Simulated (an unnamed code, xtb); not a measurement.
**Ranking isomers of C4H10B+**

9 gas-phase structures of C4H10B+, found in a search over its isomers (lower ones may exist). Each was relaxed with GFN2-xTB; where two conformers were screened, the lower at r2SCAN-D4/def2-SVP is listed:

A. `BC[CH+]CC`, a singlet
B. a singlet given by its coordinates
C. `C[B+]CCC`, a singlet
D. `CC[B+]CC`, a singlet
E. a singlet given by its coordinates
F. `C[B+]C(C)C`, a singlet
G. `CB[C+](C)C`, a singlet
H. `B[C+](C)CC`, a singlet
I. `BC[C+](C)C`, a singlet

E (Å):

```json
{"atom": "C", "x (Å)": "-2.6654", "y (Å)": "-2.6473", "z (Å)": "-0.6498"}
{"atom": "C", "x (Å)": "-0.7561", "y (Å)": "-1.2167", "z (Å)": "-1.9485"}
{"atom": "C", "x (Å)": "-0.1844", "y (Å)": "0.0039", "z (Å)": "-1.5841"}
{"atom": "C", "x (Å)": "-0.7505", "y (Å)": "1.3018", "z (Å)": "-1.8807"}
{"atom": "B", "x (Å)": "-1.4003", "y (Å)": "-1.7843", "z (Å)": "-0.5229"}
{"atom": "H", "x (Å)": "-3.4766", "y (Å)": "-2.1752", "z (Å)": "-0.0902"}
{"atom": "H", "x (Å)": "-3.0341", "y (Å)": "-2.8546", "z (Å)": "-1.6503"}
{"atom": "H", "x (Å)": "-2.5203", "y (Å)": "-3.6014", "z (Å)": "-0.1379"}
{"atom": "H", "x (Å)": "-0.8710", "y (Å)": "-1.5507", "z (Å)": "0.4863"}
{"atom": "H", "x (Å)": "-0.0572", "y (Å)": "-2.0503", "z (Å)": "-2.0644"}
{"atom": "H", "x (Å)": "-1.5066", "y (Å)": "-1.1777", "z (Å)": "-2.7319"}
{"atom": "H", "x (Å)": "0.7289", "y (Å)": "-0.0034", "z (Å)": "-0.9967"}
{"atom": "H", "x (Å)": "-1.7102", "y (Å)": "1.2544", "z (Å)": "-2.3893"}
{"atom": "H", "x (Å)": "-0.0342", "y (Å)": "1.8400", "z (Å)": "-2.5147"}
{"atom": "H", "x (Å)": "-0.8147", "y (Å)": "1.9209", "z (Å)": "-0.9820"}
```

Close contacts (Å): C1–B5 1.54, C2–C3 1.40, C2–B5 1.66, C3–C4 1.45, C1–H6 1.09, C1–H7 1.09, C1–H8 1.09, C2–H10 1.09, C2–H11 1.09, C3–H12 1.09, C4–H13 1.09, C4–H14 1.10, C4–H15 1.09, B5–H9 1.16.

B (Å):

```xyz
15

C     0.3996    0.9170    0.8122
C    -0.4539    2.1704    0.8264
C     0.9578    0.4296   -0.3527
C     1.9042   -0.6752   -0.4167
B    -1.1921    0.4365    0.5796
H    -1.6111    0.2423   -0.4900
H    -1.6089   -0.1062    1.5211
H     0.8383    0.6032    1.7515
H    -1.5610    1.9079    0.7877
H    -0.3313    2.7068    1.7644
H    -0.2696    2.8132   -0.0313
H     0.6876    0.8851   -1.2998
H     2.0945   -1.1355    0.5493
H     1.5706   -1.4282   -1.1334
H     2.8459   -0.2974   -0.8287
```

Close contacts (Å): C1–C2 1.52, C1–C3 1.38, C1–B5 1.68, C2–B5 1.90, C3–C4 1.46, C1–H8 1.08, C2–H9 1.14, C2–H10 1.09, C2–H11 1.09, C3–H12 1.09, C4–H13 1.09, C4–H14 1.09, C4–H15 1.10, B5–H6 1.17, B5–H7 1.16, B5–H9 1.53.

Problem. Make a reasoned guess at their ranking by r2SCAN-D4/def2-SVP single-point energy.

Solution. Calculated order at r2SCAN-D4/def2-SVP: C (0.0), F (1.4), D (3.2), E (11.5), G (12.6), I (17.0), B (19.9), H (29.4), A (29.7) kcal/mol. Less than 1 kcal/mol parts H and A, so the order within that pair means little.

Energies above the lowest of each column, in kcal/mol; the last columns are at PBE0-D3(BJ)/def2-SVP geometries and were run for some of them only (a dash: not run or not comparable):

| structure | GFN2-xTB | HF/STO-3G | r2SCAN-D4/def2-SVP | PBE0-D3(BJ)/def2-SVP | CCSD(T)/def2-SVP + ΔMP2/def2-TZVPP |
| --- | --- | --- | --- | --- | --- |
| C | 7.2 | 0.0 | 0.0 | 0.0 | 0.0 |
| F | 9.8 | 0.6 | 1.4 | 1.0 | 0.5 |
| D | 11.9 | 1.0 | 3.2 | 2.3 | 2.2 |
| E | 9.7 | 17.9 | 11.5 | 12.4 | – |
| G | 8.2 | 9.9 | 12.6 | – | – |
| I | 0.0 | 15.4 | 17.0 | – | – |
| B | 7.6 | 42.4 | 19.9 | – | – |
| H | 10.3 | 23.1 | 29.4 | – | – |
| A | 13.9 | 29.9 | 29.7 | – | – |

CCSD(T)/def2-SVP + ΔMP2/def2-TZVPP puts C lowest of those it was run on, with F within 1 kcal/mol; GFN2-xTB picks I. Some further structures that were screened fall inside this span and aren't listed. Flexible structures stand in one conformer each, not always the lowest. Frequencies (PBE0-D3(BJ)/def2-SVP) were run for C, D, F alone. ΔMP2 is the change of the MP2 energy from the smaller to the larger basis.

Over these structures GFN2-xTB departs from r2SCAN-D4/def2-SVP by 9.7 kcal/mol on average once a common shift is removed. The r2SCAN-D4/def2-SVP energy: about 0.98 s on a shared host (unnamed code, xtb 6.7.1).

Hardware for the timed runs behind this: 2 threads of Intel Xeon 6975P-C (Granite Rapids). The machines were shared, and the unnamed code was a development build.
